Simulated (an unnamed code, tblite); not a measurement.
Forces on cis-Ti(OMe)2(fmdMe)2 (C₈H₂₀N₄O₂Ti) at its PBE-D4/def2-SVP geometry. Total charge 0; singlet.

The xTB rows come from tblite. HSE06 is defined as in plane-wave codes, on full-range PBE exchange. Single mean-field runs in def2-TZVP are fitted with def2-universal-jkfit.

GFN2-xTB (tblite), largest force 0.98 eV/Å:

```xyz
35
positions Å, forces eV/Å
Ti    0.680    0.076    0.083    0.051    0.474    0.118
O     0.809    1.757    0.732   -0.245   -0.478   -0.253
C     0.082    2.804    1.286   -0.013   -0.032   -0.052
H     0.354    3.771    0.803   -0.040   -0.343    0.102
H     0.292    2.908    2.377   -0.024   -0.119   -0.364
H    -1.015    2.655    1.153    0.372   -0.003    0.029
O     2.435   -0.304   -0.039   -0.440    0.268    0.186
C     3.654    0.341    0.170   -0.211    0.003    0.035
H     3.498    1.363    0.589   -0.004   -0.351   -0.148
H     4.225    0.433   -0.783   -0.270   -0.058    0.269
H     4.287   -0.237    0.882   -0.261    0.148   -0.212
N    -1.475    0.568   -0.562    0.568   -0.100   -0.383
C    -2.868    0.582   -0.235   -0.732    0.046   -0.033
C    -1.039    0.525   -1.800    0.705   -0.248    0.370
N     0.280    0.339   -1.931   -0.703    0.216    0.644
C     0.955    0.258   -3.195    0.048    0.024   -0.606
H    -3.175   -0.362    0.276    0.288    0.402   -0.280
H    -3.521    0.697   -1.134    0.280   -0.027    0.291
H    -3.117    1.408    0.469    0.242   -0.340   -0.371
H    -1.712    0.606   -2.694    0.230   -0.022    0.322
H     1.686    1.087   -3.330   -0.359   -0.284    0.177
H     0.239    0.302   -4.048    0.202   -0.009    0.315
H     1.528   -0.691   -3.285   -0.306    0.361    0.172
N    -0.077   -0.763    1.869    0.053   -0.460   -0.731
C    -0.440   -0.415    3.212   -0.242   -0.096    0.609
C    -0.532   -1.840    1.236    0.283    0.681   -0.276
N    -0.155   -1.921   -0.028    0.208    0.509    0.619
C    -0.655   -2.899   -0.945   -0.312   -0.575   -0.230
H     0.457   -0.249    3.848   -0.308   -0.120   -0.381
H    -1.053   -1.212    3.695    0.211    0.231   -0.199
H    -1.035    0.526    3.247    0.258   -0.419   -0.181
H    -1.197   -2.596    1.729    0.238    0.275   -0.183
H    -1.289   -2.425   -1.732    0.295   -0.112    0.428
H    -1.277   -3.673   -0.438    0.222    0.272   -0.133
H     0.172   -3.419   -1.476   -0.283    0.288    0.330
```

r2SCAN-D4/def2-TZVP (unnamed code), largest force 0.69 eV/Å:

```
Ti -0.355 -0.125 -0.049
O 0.032 0.169 0.076
C -0.365 0.519 0.262
H -0.094 -0.508 0.189
H -0.064 -0.111 -0.532
H 0.547 0.024 0.044
O 0.168 -0.024 -0.005
C 0.572 0.329 0.118
H 0.059 -0.512 -0.211
H -0.342 -0.068 0.432
H -0.369 0.236 -0.335
N 0.334 0.002 -0.528
C -0.572 0.004 0.059
C -0.136 -0.039 0.039
N -0.377 0.075 0.185
C 0.197 -0.016 -0.546
H 0.196 0.411 -0.249
H 0.331 -0.049 0.384
H 0.173 -0.376 -0.356
H 0.318 -0.037 0.414
H -0.378 -0.375 0.112
H 0.295 -0.021 0.417
H -0.303 0.443 0.087
N -0.056 -0.342 -0.345
C -0.192 0.071 0.548
C -0.041 -0.011 -0.038
N -0.004 0.124 0.548
C -0.249 -0.401 -0.298
H -0.399 -0.106 -0.356
H 0.279 0.334 -0.252
H 0.278 -0.448 -0.077
H 0.294 0.351 -0.230
H 0.291 -0.169 0.393
H 0.290 0.366 -0.195
H -0.358 0.278 0.298
```

HSE06-D4/def2-TZVP (unnamed code), largest force 0.92 eV/Å:

```
Ti -0.162 0.081 0.007
O -0.125 0.055 0.067
C -0.242 0.315 0.149
H -0.103 -0.533 0.202
H -0.073 -0.113 -0.562
H 0.584 0.041 0.051
O 0.062 0.153 0.064
C 0.336 0.220 0.085
H 0.071 -0.544 -0.227
H -0.356 -0.067 0.455
H -0.382 0.252 -0.351
N 0.357 -0.044 -0.845
C -0.417 -0.011 0.044
C -0.016 -0.059 0.260
N -0.600 0.096 0.194
C 0.136 -0.005 -0.387
H 0.201 0.446 -0.271
H 0.356 -0.050 0.414
H 0.179 -0.388 -0.376
H 0.369 -0.040 0.489
H -0.398 -0.392 0.111
H 0.315 -0.022 0.441
H -0.319 0.462 0.083
N -0.178 -0.543 -0.466
C -0.145 0.054 0.393
C 0.111 0.144 -0.158
N -0.134 0.127 0.805
C -0.194 -0.282 -0.222
H -0.419 -0.117 -0.366
H 0.300 0.355 -0.267
H 0.292 -0.478 -0.074
H 0.344 0.410 -0.271
H 0.311 -0.195 0.423
H 0.312 0.389 -0.209
H -0.375 0.282 0.314
```

Timing (inputs of 35 atoms, on AMD EPYC 7R13): r2SCAN-D4/def2-TZVP single point in the unnamed code, 8 s on one NVIDIA H100 GPU, with 2 threads. The hosts and some GPUs were shared, so the times are rough. The unnamed code was a development build.
